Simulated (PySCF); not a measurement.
## Working out the ionisation energy of As(2+)

As(2+) [Ar] 3d10 4s2 4p1 (2P) → As(3+) [Ar] 3d10 4s2 (1S). Calculation: PySCF 2.14, in aug-cc-pVDZ-PP with ECP10MDF; a scalar-relativistic core potential. Frozen: 3s2 3p6 3d10. Energies in hartree (1 hartree = 27.21139 eV):

| part | As(2+) (lower) | As(3+) (upper) |
| --- | --- | --- |
| UHF | -330.191111 | -329.182385 |
| CCSD correlation | -0.048457 | -0.039591 |
| (T) | -0.000410 | 0.000000 |

Q: What does Hartree-Fock give?

A: (-329.182385) − (-330.191111) = 1.008726 hartree = 27.449 eV.

Q: What do CCSD and CCSD(T) give?

A: The CCSD correlation energies differ by 0.008866 hartree = 0.241 eV and the triples by 0.000410 hartree = 0.011 eV, so CCSD gives 27.690 eV and CCSD(T) 27.701 eV.

Reference: 28.349 ± 0.012 eV (measured; NIST Atomic Spectra Database, ionization energies), between the lowest levels; spin-orbit coupling is absent from the calculation.

A double-zeta basis recovers only part of the correlation energy.

What remains against the reference includes basis incompleteness, the frozen core and higher excitations.
